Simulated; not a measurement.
Results of a calculation; reference values are marked as such.
All-electron atom: Am35+ in [Kr] 4d10 4f14.

Level of theory: non-relativistic Kohn-Sham, TPSS, spin-polarised, spherical densities, point nucleus; meta-GGA in the generalised Kohn-Sham scheme; relativity is left out, which matters for an element this heavy (a radial shooting solver on a logarithmic mesh with Libxc functionals).

Energy parts (eV):
part                       energy
total                  -738024.21
kinetic                 737920.16
electron-nucleus      -1682325.69
Hartree                 217706.26
exchange-correlation    -11324.94

Orbitals (lengths in bohr, moments of r in powers of bohr):
orbital  occ.  eigenvalue (eV)      <r>
1s          2        -108546.2  0.01591
2s          2        -19841.48  0.06648
2p          6        -19251.44  0.05605
3s          2        -5834.767   0.1648
3p          6        -5545.208   0.1561
3d         10        -5007.528   0.1351
4s          2        -2242.480   0.3452
4p          6        -2106.218   0.3432
4d         10        -1853.201   0.3361
4f         14        -1503.886   0.3157
5s          0        -1162.897   0.6331
5p          0        -1101.844   0.6426

The highest occupied level is 4f at -1503.9 eV. The density falls to 0.001 e/bohr^3 at r = 1.05 bohr. The electron density at the nucleus is 6.187e+05 e/bohr^3. For comparison, the ionisation energy in NIST's Atomic Spectra Database is 1410 eV (theoretical). In exact Kohn-Sham theory the highest level is minus the ionisation energy; the functional's error, spin-orbit coupling or QED terms that a run lacks, the filling of open shells and the uncertainty of a tabulated value can all part the two. Summed over all electrons, <r^2> = 4.439 bohr^2, which gives a Langevin (diamagnetic) susceptibility term of -3.52 x 10^-6 cm^3/mol. Virial ratio -V/T = 2.00014.

Timing: the run behind this took 0.2 s on one thread (processor not recorded).
